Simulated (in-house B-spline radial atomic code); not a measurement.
## Solving the quasi-particle equation for 6s of the radium ion Ra⁸⁺

Configuration [Xe] 4f14 5d10 6s2, start LDA VWN5; correlation leaves out the 2 deepest shells. Computed with a B-spline radial code for spherical atoms: all electrons, scalar-relativistic (spin-free one-electron X2C), finite nucleus, each spin shell either full or empty, empty states to l = 9 with an (l + 1/2)⁻⁴ tail; G0W0 by contour deformation at full frequency.

At the mean-field level ε = -121.421 eV the matrix elements are Σx = -26.943 eV, v_xc = -23.564 eV and Σc(ε) = -3.17 eV, and the slope of the correlation self-energy is dΣc/dω = -0.0306. The quasi-particle energy solves E = ε + Σx − v_xc + Σc(E).

Q: What does the linearised equation give?

A: Z = 1/(1 − dΣc/dω) = 1/1.0306 = 0.9703. The first-order shift is Σx − v_xc + Σc(ε) = -26.943 − (-23.564) + (-3.17) = -6.549 eV, so E ≈ ε + Z × shift = -121.421 + 0.9703 × (-6.549) = -127.775 eV.

Q: How does that compare with the full solution and with static screening?

A: Solving the equation at full frequency dependence gives E = -127.785 eV, where Σc = -2.984 eV and the weight is 0.973; the linearised value is off by 9 meV. Leaving Z out would give -127.970 eV. Static COHSEX puts -5.385 eV in place of Σc and gives -130.185 eV, 2.40 eV deeper.

Run time: the run behind this took 20 s of wall time on one thread of Arm Neoverse N1. The host was shared, so the time is rough.
